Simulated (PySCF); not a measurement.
Structure elucidation problem

An unknown has the formula C5H4O3. Its calculated NMR data are:

$^{1}$H NMR (400 MHz, computed): δ 7.79 (m, 1H), 7.63 (m, 1H), 6.84 (m, 1H), 6.17 (br s, 1H).

$^{13}$C{$^{1}$H} NMR (computed): δ 162.8 (C), 151.3 (CH), 150.0 (C), 129.6 (CH), 119.1 (CH).

PySCF 2.14.0 with density-fitted response routines calculation with GFN2-xTB geometry and GIAO PBE0/pcSseg-1 shieldings; non-relativistic Hamiltonian, one computed conformer, no solvent.

Chemical shifts δ = σref − σ; TMS for $^{1}$H and $^{13}$C, all at this level.

Q: Deduce the structure.

A: 
- The formula gives 4 degrees of unsaturation (1 ring in the answer).
- 5 carbon signals for 5 carbons: no two carbons are equivalent.
- Carbon types of the structure: 2 × C, 3 × CH, leaving 1 H on heteroatoms.
- δC 162.8: carboxylic acid carbon; it is a carbonyl in resonance with an O or N lone pair, the region of acids, esters and amides.
- δC 151.3: aromatic CH next to the ring oxygen.
- δC 150.0: substituted aromatic carbon next to the ring oxygen.
- δC 129.6, 119.1: aromatic CH.
- δH 7.79, 6.84: hydrogen on an aromatic CH.
- δH 7.63: hydrogen on an aromatic CH next to the ring oxygen; it sits in the deshielding region of the aromatic ring current.
- δH 6.17: hydrogen on an acid hydroxyl oxygen; exchangeable, gas-phase position.

The compound is SMILES OC(=O)c1ccco1.

This is the structure that produced the data.

The OH or NH signal is concentration- and solvent-dependent in practice; the value given is the gas-phase one. Shifts are as computed. Against solution values, carbons near 30 ppm lie about +3 ppm off and those near 130 ppm about +5 ppm. Of 1211 compounds with measured shifts, 218 miss one by over three times the rms of a fit or turn the order of signals round; such compounds aren't used in these exercises. The C=O carbon of an acid or of an amide with N–H lies up to 10 ppm further downfield in solution, through hydrogen bonding that the calculation lacks. Multiplicities follow the n + 1 count of equivalent neighbours, as no J values were calculated; m marks all less simple cases, F and P coupling included.

The PBE0/pcSseg-1 NMR shielding run behind this (12 atoms in its input) needed 17 s on one thread (processor not recorded).
